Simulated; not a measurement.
Reaction (substitution at a C–B bond): `BC([SiH3])BCl` + HCl → `BC([SiH3])Cl` + `BCl`

Isolated molecules relaxed with PBE0-D4/def2-TZVP; ΔE leaves out vibrations. CBS: MP2 limit from def2 TZ/QZ plus the TZ coupled-cluster correction, frozen cores. This one scheme is used for every species. Functionals use def2-TZVPP. One conformer a species, not always the lowest.

| level | ΔE (eV) |
| --- | --- |
| r2SCAN-D4 | 1.26 |
| PBE | 1.20 |
| PBE0 | 1.23 |
| MP2/def2-TZVPP | 1.28 |
| HF/def2-QZVPP | 0.98 |
| MP2/def2-QZVPP | 1.27 |
| SCS-MP2/def2-QZVPP | 1.17 |
| MP2/CBS(def2) | 1.26 |

Task: What does CCSD(T)/CBS give? (Best estimate.)

Result: Computed: +1.21 eV. The listed levels differ from it by 0.05, -0.01, 0.02, 0.07, -0.23, 0.06, -0.04, 0.05 eV.

Largest T1 diagnostic among the species: 0.012.

The D4 term adds +0.05 eV with B3LYP and +0.03 eV with PBE0; it sums over pairs of atoms, weighted by their polarisabilities, and B3LYP, whose exchange is more repulsive, gets the larger term. In def2-TZVPP, CCSD(T) changes the Hartree–Fock value by +0.25 eV (the triples alone add +0.02 eV) and MP2 changes it by +0.30 eV.

B3LYP here is the variant with VWN-RPA as its local correlation; programs differ in this.

CCSD(T)/CBS has its own doubt, a few kJ/mol and more with outer-core shells, so smaller differences from it don't rank the levels.

Wall times of runs on species here (2 to 12 atoms): PBE0-D4/def2-TZVPP single point (4 runs), 0.2 to 7.5 s each; CCSD(T)/def2-TZVPP single point (4 runs), 0.25 s to 3.1 min each. They ran on 2 to 4 threads of Arm Neoverse V1 or Intel Xeon Platinum 8259CL (where recorded). Some hosts were shared with other jobs. The program was a development build.
